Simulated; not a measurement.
```yaml
crystal:
  periodic: [false, false, false]
  atoms:
    - {symbol: C, position_ang: [-1.562800, 3.033272, -0.588485]}
    - {symbol: Si, position_ang: [1.369038, 0.257680, 0.322889]}
    - {symbol: N, position_ang: [-0.057427, -1.848213, 3.141685]}
    - {symbol: N, position_ang: [2.254742, -2.220607, -2.381684]}
    - {symbol: H, position_ang: [-0.882636, 4.401255, -2.441662]}
    - {symbol: H, position_ang: [-1.999225, 4.485188, 1.278299]}
    - {symbol: H, position_ang: [-3.607906, 1.906453, -1.182962]}
    - {symbol: H, position_ang: [1.161802, -3.501137, 3.978424]}
    - {symbol: H, position_ang: [-1.267918, -0.879127, 4.726604]}
    - {symbol: H, position_ang: [0.970834, -3.962170, -2.870186]}
    - {symbol: H, position_ang: [3.765158, -1.797554, -3.937600]}
basis:
  gaussian: {orbitals: "6-31G*"}
magnetization: {spin_polarized: true, initial_magnetization: 1}
hamiltonian: {xc: {name: PBEsol}, pseudopotentials: {relativity: scalar}}
```

```sh
$ dft run in.yaml --threads 4 --pin off --events-out ev --progress --plain --max-ram 10444MiB
```

Output, abridged:

```
Functional definition: PBEsol
1045 factors; their error is unknown
mean field evaluation 1: about -11887.4906 eV, gradient 9.2e1 eV
mean field evaluation 2: about -11358.5745 eV, gradient 1.1e2 eV
mean field evaluation 4: about -11442.0053 eV, gradient 1.6e2 eV
mean field evaluation 8: about -11942.1937 eV, gradient 1.8e0 eV
mean field evaluation 16: about -11946.4295 eV, gradient 2.3e-2 eV
mean field evaluation 32: about -11946.4610 eV, gradient 1.3e-4 eV
mean field -11946.46103768 eV, -439.0243455326 hartree, gradient 5.7e-6 eV, S^2 6.349865; 12 other end points of the search recorded, 0 dependent functions left out
reference -11946.46112040 eV, -439.0243485725 hartree; 21, 20 occupied and 57, 58 virtual orbitals, 1045 factors
Total energy: -11946.46112040 eV, -439.0243485725 hartree
Relativity: scalar
```

In this input the geometry is stretched to more than twice its size. The calculation finished and met its thresholds. The result belongs to that input, not to the molecule as meant.
